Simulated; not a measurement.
Species: Fr3+. Configuration: [Hg] 6p4.

Calculated with a radial shooting solver on a logarithmic mesh with Libxc functionals: scalar-relativistic Kohn-Sham, BLYP, spin-polarised, spherical densities, finite nucleus; open shells are filled with parallel spins first (spin-orbit coupling, left out, can overturn this in heavy ions); Fermi nuclear charge, rms radius 5.6951 fm.

Energy parts (hartree):
part                       energy
total                 -24247.4699
kinetic                27892.5009
electron-nucleus      -60798.8787
Hartree                 9086.9379
exchange-correlation    -428.0300

Orbitals (lengths in bohr, moments of r in powers of bohr):
orbital	occ.	eigenvalue (hartree)	<r^2>
1s up	1	-3724.392	0.0003056
1s down	1	-3724.390	0.0003056
2s up	1	-682.2620	0.004600
2s down	1	-682.2610	0.004600
2p up	3	-577.1930	0.004005
2p down	3	-577.1913	0.004005
3s up	1	-169.0679	0.02949
3s down	1	-169.0666	0.02949
3p up	3	-139.4407	0.03102
3p down	3	-139.4391	0.03102
3d up	5	-111.4316	0.02575
3d down	5	-111.4302	0.02575
4s up	1	-41.66803	0.1384
4s down	1	-41.66569	0.1384
4p up	3	-31.96595	0.1598
4p down	3	-31.96349	0.1597
4d up	5	-21.43251	0.1764
4d down	5	-21.42980	0.1764
4f up	7	-9.99743	0.1863
4f down	7	-9.99448	0.1863
5s up	1	-9.16231	0.6282
5s down	1	-9.15598	0.6281
5p up	3	-6.29218	0.8060
5p down	3	-6.28592	0.8049
5d up	5	-3.13030	1.214
5d down	5	-3.11910	1.204
6s up	1	-2.02152	3.262
6s down	1	-1.97457	3.243
6p up	3	-1.37044	4.806
6p down	1	-1.31861	4.871

The highest occupied level is 6p down at -35.881 eV. For comparison, the ionisation energy in NIST's Atomic Spectra Database is 39 eV (theoretical). In exact Kohn-Sham theory the highest level is minus the ionisation energy, but local and semilocal functionals leave it too shallow, through self-interaction and a potential that decays too fast; potentials with the right tail come closer. The spin density at the nucleus is -14.13 e/bohr^3 (1s -1.60, 2s 0.52, 3s 0.57, 4s 0.32, 5s 1.05, 6s -15.00). The density falls to 0.001 e/bohr^3 at r = 3.77 bohr. The electron density at the nucleus is 4.461e+06 e/bohr^3 (large components only). Spin moment in Bohr magnetons: 2.

The calculation behind this took 0.32 s of wall time on one thread (processor not recorded).
